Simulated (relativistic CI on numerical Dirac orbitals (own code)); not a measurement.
**Inner-shell lines of Og97+**

These numbers are calculated, not measured: Dirac-Coulomb-Breit CI, separate exchange-only KLI orbitals for each configuration, model QED (radiative potential, 1s self-energy scaled to tabulated hydrogen-like ionisation energies up to Z = 110 and extrapolated), unscaled Slater integrals (own radial code, finite nucleus).

CI space (outside the closed core 1s2 2p6 3s2 3p6): 2s2 3d3, 2s 3d3 4p. Levels of other configurations are missing.

The table holds the strongest lines. The upper levels have an inner-shell vacancy. Auger decay, open to those above the ionisation limit, is not computed, and radiative decays to configurations outside the model are missing too. Absolute energies can be off by a few tenths of a per cent, so close lines can change order. LS names give the leading component, which can be well under half, for lower levels too. Brackets number the levels in order of energy.

| E (eV) | Upper | Lower | A (s⁻¹) | gA (s⁻¹) |
| --- | --- | --- | --- | --- |
| 45116.2 | 2s 3d3 4p 2F°_5/2 [20] | 2s2 3d3 2D_3/2 [1] | 1.55e+15 | 9.30e+15 |
| 45127.4 | 2s 3d3 4p 2H°_11/2 [26] | 2s2 3d3 2H_9/2 [4] | 1.55e+15 | 1.86e+16 |
| 45127.7 | 2s 3d3 4p 4G°_9/2 [28] | 2s2 3d3 2G_7/2 [5] | 1.17e+15 | 1.17e+16 |
| 45131.5 | 2s 3d3 4p 6G°_7/2 [24] | 2s2 3d3 4F_5/2 [2] | 1.45e+15 | 1.16e+16 |
| 45133.8 | 2s 3d3 4p 2F°_7/2 [43] | 2s2 3d3 2D_5/2 [7] | 1.54e+15 | 1.23e+16 |
| 45140.5 | 2s 3d3 4p 2G°_9/2 [31] | 2s2 3d3 2H_9/2 [4] | 9.45e+14 | 9.45e+15 |
| 45144.6 | 2s 3d3 4p 4D°_5/2 [29] | 2s2 3d3 4F_5/2 [2] | 1.00e+15 | 6.02e+15 |
| 45145.5 | 2s 3d3 4p 2I°_13/2 [51] | 2s2 3d3 2H_11/2 [10] | 1.55e+15 | 2.17e+16 |
| 45147.1 | 2s 3d3 4p 4G°_11/2 [49] | 2s2 3d3 4F_9/2 [9] | 1.49e+15 | 1.79e+16 |
| 45148.7 | 2s 3d3 4p 4H°_7/2 [37] | 2s2 3d3 2G_7/2 [5] | 8.13e+14 | 6.50e+15 |
| 45149.2 | 2s 3d3 4p 4G°_9/2 [47] | 2s2 3d3 4F_7/2 [8] | 1.32e+15 | 1.32e+16 |
| 45152.9 | 2s 3d3 4p 2G°_9/2 [64] | 2s2 3d3 2F_7/2 [14] | 1.39e+15 | 1.39e+16 |
| 45153.8 | 2s 3d3 4p 6D°_9/2 [50] | 2s2 3d3 4F_9/2 [9] | 7.42e+14 | 7.42e+15 |
| 45154.0 | 2s 3d3 4p 2D°_3/2 [45] | 2s2 3d3 2D_5/2 [7] | 1.54e+15 | 6.16e+15 |
| 45154.4 | 2s 3d3 4p 4G°_11/2 [54] | 2s2 3d3 2H_11/2 [10] | 8.27e+14 | 9.92e+15 |
| 45156.8 | 2s 3d3 4p 4D°_7/2 [59] | 2s2 3d3 4P_5/2 [12] | 1.04e+15 | 8.30e+15 |
| 45157.1 | 2s 3d3 4p 4F°_5/2 [55] | 2s2 3d3 4P_3/2 [11] | 1.49e+15 | 8.93e+15 |
| 45158.0 | 2s 3d3 4p 2F°_5/2 [40] | 2s2 3d3 2G_7/2 [5] | 1.37e+15 | 8.24e+15 |
| 45159.4 | 2s 3d3 4p 2F°_5/2 [78] | 2s2 3d3 2D_3/2 [16] | 1.54e+15 | 9.25e+15 |
| 45162.8 | 2s 3d3 4p 2G°_7/2 [41] | 2s2 3d3 2H_9/2 [4] | 1.04e+15 | 8.28e+15 |
| 45169.6 | 2s 3d3 4p 4G°_11/2 [89] | 2s2 3d3 4F_9/2 [17] | 1.55e+15 | 1.86e+16 |
| 45170.1 | 2s 3d3 4p 4F°_9/2 [90] | 2s2 3d3 4F_9/2 [17] | 7.89e+14 | 7.89e+15 |
| 45175.4 | 2s 3d3 4p 4P°_3/2 [68] | 2s2 3d3 4P_5/2 [12] | 1.51e+15 | 6.03e+15 |
| 45176.6 | 2s 3d3 4p 2F°_7/2 [96] | 2s2 3d3 2D_5/2 [19] | 1.55e+15 | 1.24e+16 |
| 45178.8 | 2s 3d3 4p 4I°_9/2 [60] | 2s2 3d3 4F_9/2 [9] | 7.14e+14 | 7.14e+15 |
| 45179.6 | 2s 3d3 4p 2I°_11/2 [67] | 2s2 3d3 2H_11/2 [10] | 7.31e+14 | 8.77e+15 |
| 45179.7 | 2s 3d3 4p 2D°_5/2 [93] | 2s2 3d3 2P_3/2 [18] | 1.55e+15 | 9.33e+15 |
| 45182.5 | 2s 3d3 4p 4D°_7/2 [62] | 2s2 3d3 4F_9/2 [9] | 1.07e+15 | 8.56e+15 |
| 45185.1 | 2s 3d3 4p 2G°_9/2 [71] | 2s2 3d3 2H_11/2 [10] | 1.44e+15 | 1.44e+16 |
| 45196.2 | 2s 3d3 4p 2D°_3/2 [99] | 2s2 3d3 2D_5/2 [19] | 1.56e+15 | 6.23e+15 |
| 45202.4 | 2s 3d3 4p 2F°_7/2 [91] | 2s2 3d3 4F_9/2 [17] | 1.56e+15 | 1.25e+16 |
| 45205.7 | 2s 3d3 4p 2G°_9/2 [92] | 2s2 3d3 4F_9/2 [17] | 7.68e+14 | 7.68e+15 |
| 46669.8 | 2s 3d3 4p 2H°_11/2 [127] | 2s2 3d3 2H_9/2 [4] | 5.31e+14 | 6.38e+15 |
| 46694.2 | 2s 3d3 4p 2I°_13/2 [184] | 2s2 3d3 2H_11/2 [10] | 5.50e+14 | 7.70e+15 |
| 46712.2 | 2s 3d3 4p 4G°_11/2 [214] | 2s2 3d3 4F_9/2 [17] | 5.40e+14 | 6.48e+15 |

Time and hardware: the run behind this took 0.45 s of wall time on one thread (processor not recorded).
